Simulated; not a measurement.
Reactions of `C=C[SiH2]BF`.

Computed with an electronic-structure code on PBE0-D4/def2-TZVP structures; ΔE is electronic, products minus reactants. CBS: MP2 limit from def2 TZ/QZ plus the TZ coupled-cluster correction, frozen cores. This one scheme is used for every species. Functionals use def2-TZVPP. Elements past krypton have def2 core potentials. For Br, I, In outer-core shells are correlated without core-valence functions, which leaves a few kJ/mol of doubt a bond. Scalar relativity is left out up to krypton. Each species was taken in one conformer, which may not be the lowest.

| reaction | CCSD/CBS(def2) (eV) | ωB97M-V (eV) | B2PLYP (eV) | r2SCAN-D4 (eV) |
| --- | --- | --- | --- | --- |
| `C=C[SiH2]BF` + H₂S → `FB[SiH2]S` + `C=C` | -0.59 | -0.58 | -0.60 | -0.62 |
| `C=C[SiH2]BF` + `[OH][InH][F]` → `C=C[O][InH][F]` + `FB[SiH3]` | 0.53 | 0.46 | 0.44 | 0.40 |
| `C=C[SiH2]BF` + HBr → `C=C[SiH2]Br` + `BF` | -1.35 | -1.33 | -1.34 | -1.28 |
| `C=C[SiH2]BF` → `FB1CC1[SiH3]` | 0.02 | -0.12 | 0.02 | -0.14 |
| `C=C[SiH2]BF` + HI → `C=C[SiH2]I` + `BF` | -1.27 | -1.23 | -1.24 | -1.20 |

Problem. Give the CCSD(T)/CBS values in the same order. (An estimate is asked.)

Solution. The calculation gave: -0.59, 0.53, -1.34, 0.03, -1.27 eV.

Largest T1 diagnostic: 0.017, for `[OH][InH][F]`.

Wall-clock times of runs on species here (2 to 11 atoms): PBE0-D4/def2-TZVPP single point (13 runs), 0.25 to 3.6 s each; PBE0-D4/def2-TZVP vibrational analysis (11 runs), 2.1 s to 2.3 min each. They ran on 2 to 4 threads of various AMD EPYC, Arm Neoverse and Intel Xeon processors (where recorded). Some hosts were shared with other jobs. The program was a development build.
